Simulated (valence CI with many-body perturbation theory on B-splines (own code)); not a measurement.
# At⁷⁹⁺: fill in the table

Level of theory: relativistic CI+MBPT: four valence electrons over a frozen Dirac-Fock core [He], a basis of 11 s, 11 p, 10 d, 8 f, 5 g, 2 h functions for each j, with the one-electron correlation potential Σ1 (screened to all orders), the two-electron term Σ2, the three-electron term Σ3, Breit, model QED; selected single and double excitations, second order for the rest, scaled by the run's own slope (own B-spline code, finite nucleus).

No measured spectrum was set against this ion. As an estimate, large intervals hold to a few tenths of a per cent, small ones and those within an open d or f shell to about a per cent. Among the levels kept, up to 1100 cm⁻¹ of a level comes from second order outside the variational space, and about a tenth of that is noise between levels of different J, which matters for small intervals.

```
                     Level  E (× 10³ cm⁻¹)
        (2s^2 2p1/2^2) J=0            0.00
    (2s^2 2p1/2 2p3/2) J=1               ?
    (2s^2 2p1/2 2p3/2) J=2           22026
    (2s 2p1/2^2 2p3/2) J=2               ?
    (2s 2p1/2^2 2p3/2) J=1               ?
        (2s^2 2p3/2^2) J=2           44204
        (2s^2 2p3/2^2) J=0               ?
(2s 2p1/2 2p3/2^2) J=2 [a]           46595
    (2s 2p1/2 2p3/2^2) J=3           46970
    (2s 2p1/2 2p3/2^2) J=0               ?
(2s 2p1/2 2p3/2^2) J=1 [a]           47856
(2s 2p1/2 2p3/2^2) J=2 [b]           47912
(2s 2p1/2 2p3/2^2) J=1 [b]           47961
     (2p1/2^2 2p3/2^2) J=2           51182
     (2p1/2^2 2p3/2^2) J=0           51824
          (2s 2p3/2^3) J=2           69503
          (2s 2p3/2^3) J=1           70352
       (2p1/2 2p3/2^3) J=1               ?
       (2p1/2 2p3/2^3) J=2           73399
             (2p3/2^4) J=0           95878
```

Levels are named by their leading jj configuration (3d3/2^4 stands for four electrons in 3d with j = 3/2), which in mixed levels can hold well under half, so a name can repeat and another be missing. Letters in brackets count levels of one name in rising energy.

Problem. The levels stand in rising order. What does the calculation give for the missing energies?

Solution. (2s^2 2p1/2 2p3/2) J=1 21883; (2s 2p1/2^2 2p3/2) J=2 24976; (2s 2p1/2^2 2p3/2) J=1 25835; (2s^2 2p3/2^2) J=0 44828; (2s 2p1/2 2p3/2^2) J=0 47637; (2p1/2 2p3/2^3) J=1 73256.

Timing: the run behind this needed 1.8 min (wall time) on one thread of Arm Neoverse V1. The host was shared with other jobs.
